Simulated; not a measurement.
`B/N=C(/O)[SiH3]` + `[NH2][AlH][SeH]` → `[SiH3][NH][AlH][SeH]` + `BN=CO`  (ligand exchange at the Si–C bond)

Computed with an electronic-structure code on PBE0-D4/def2-TZVP structures; ΔE is electronic, products minus reactants. CCSD(T)/CBS adds triple-zeta CCSD(T) − MP2 to the extrapolated MP2 energy (def2 sets, frozen cores). DFT in def2-TZVPP. B3LYP here is the variant with VWN-RPA as its local correlation; programs differ in this. For Se outer-core shells are correlated without core-valence functions, which leaves a few kJ/mol of doubt a bond. Scalar relativity is left out up to krypton. One conformer a species, not always the lowest.

| level | ΔE (kJ/mol) | difference from CCSD(T)/CBS |
| --- | --- | --- |
| PBE-D4 | -54.7 | 8.6 |
| r2SCAN-D4 | -61.2 | 2.1 |
| PBE0-D4 | -60.7 | 2.6 |
| B3LYP-D4 | -61.8 | 1.5 |
| ωB97X-V | -62.9 | 0.4 |
| PBE | -53.2 | 10.1 |
| r2SCAN | -61.0 | 2.3 |
| PBE0 | -59.4 | 3.9 |
| B3LYP | -59.3 | 4.0 |
| HF/def2-TZVPP | -73.9 | -10.6 |
| SCS-MP2/def2-TZVPP | -67.7 | -4.4 |
| CCSD/def2-TZVPP | -66.4 | -3.1 |
| HF/def2-QZVPP | -74.6 | -11.3 |
| MP2/def2-QZVPP | -66.4 | -3.1 |
| SCS-MP2/def2-QZVPP | -67.1 | -3.8 |
| MP2/CBS(def2) | -65.6 | -2.3 |
| CCSD(T)/CBS | -63.3 | 0 |

Largest T1 diagnostic among the species: 0.015.

From PBE to PBE0 (25 % exact exchange), in def2-TZVPP and without D4, ΔE moves by −6.2 kJ/mol. In def2-TZVPP, CCSD(T) changes the Hartree–Fock value by +9.2 kJ/mol (the triples alone add +1.7 kJ/mol) and MP2 changes it by +6.9 kJ/mol.

CCSD(T)/CBS has its own doubt, a few kJ/mol and more with outer-core shells, so smaller differences from it don't rank the levels.

Wall-clock times of runs on species here (7 to 11 atoms): PBE-D4/def2-TZVPP single point (4 runs), 1.6 to 3.1 s each; r2SCAN-D4/def2-TZVPP single point (4 runs), 2.9 to 6.5 s each; MP2/def2-QZVPP single point (4 runs), 12 to 26 s each; PBE0-D4/def2-TZVP vibrational analysis (3 runs), 73 s to 2.2 min each. They ran on 2 to 4 threads of various Arm Neoverse and Intel Xeon processors. The hosts were shared with other jobs. The program was a development build.
